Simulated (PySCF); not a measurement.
Computed with M06-2X/def2-TZVP // B3LYP-D3(BJ)/def2-SVP run with PySCF 2.14.0. Isolated molecules, 0 K electronic values unless said otherwise. One relaxed conformer stands for a flexible species; it need not be the lowest. Excitations are Tamm–Dancoff values on a coarser integration grid. The basis has no diffuse functions, so Rydberg states are missing or too high.

Reference species (SMILES): `C([SiH3])C[C@@H](C(F)(F)F)C` (C–C–C–C torsion -64°, C–C–C–Si torsion -177°) (neutral, multiplicity 1).

S1–T1 gap (TDA): 0.57 eV
brightest of the four lowest singlets (TDA): 8.32 eV
S1 excitation (TDA): 8.32 eV
S1 oscillator strength: 0.136

Changed species: `CC[C@@](C)([SiH3])C(F)(F)F` (C–C–C–Si torsion 56°).

### Question
Predict the effect on the S1–T1 gap (TDA), brightest of the four lowest singlets (TDA), S1 excitation (TDA) and S1 oscillator strength.

### Answer
the S1–T1 gap (TDA) rises by 0.19 eV, to 0.76 eV; the brightest of the four lowest singlets (TDA) rises by 0.44 eV, to 8.76 eV; the S1 excitation (TDA) increases by 0.19 eV, to 8.51 eV; the S1 oscillator strength drops by 0.075, to 0.061.
